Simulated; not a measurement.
Reaction (redistribution): `[NH2][SnH]([OH])[SiH2]F` + `C[SiH2][SiH2]Cl` → `[NH2][SnH]([OH])[Cl]` + `C[SiH2][SiH2][SiH2]F`

Calculated with an electronic-structure code (gas phase, PBE0-D4/def2-TZVP geometries, no zero-point term in ΔE). CCSD(T)/CBS adds triple-zeta CCSD(T) − MP2 to the extrapolated MP2 energy (def2 sets, frozen cores). This one scheme is used for every species. DFT in def2-TZVPP. B3LYP here is the variant with VWN-RPA as its local correlation; programs differ in this. Elements past krypton have def2 core potentials. For Sn outer-core shells are correlated without core-valence functions, which leaves a few kJ/mol of doubt a bond. One conformer a species, not always the lowest.

```csv
level,ΔE (kJ/mol)
r2SCAN-D4,-4.1
PBE0-D4,-3.3
PBE0,-2.2
B3LYP,2.4
SCS-MP2/def2-TZVPP,3.5
CCSD/def2-TZVPP,0.1
CCSD(T)/def2-TZVPP,-1.2
MP2/def2-QZVPP,4.5
```

**Question.** What does CCSD(T)/CBS give? (Best estimate.)

**Answer.** The program gave: +0.1 kJ/mol. The listed levels differ from it by -4.2, -3.4, -2.3, 2.3, 3.4, 0.0, -1.3, 4.4 kJ/mol.

Largest T1 diagnostic among the species: 0.013.

CCSD(T)/CBS has its own doubt, a few kJ/mol and more with outer-core shells, so smaller differences from it don't rank the levels.

Wall-clock times of runs on species here (8 to 14 atoms): PBE0-D4/def2-TZVPP single point (4 runs), 2.1 to 8.5 s each on 2 to 4 threads, plus one NVIDIA H100 GPU for one of the runs; PBE0-D4/def2-TZVP vibrational analysis (2 runs), 1.9 to 7.8 min each on 2 to 4 threads. The processor was AMD EPYC 7R13 (where recorded). Some hosts and some GPUs were shared, and the program was a development build.
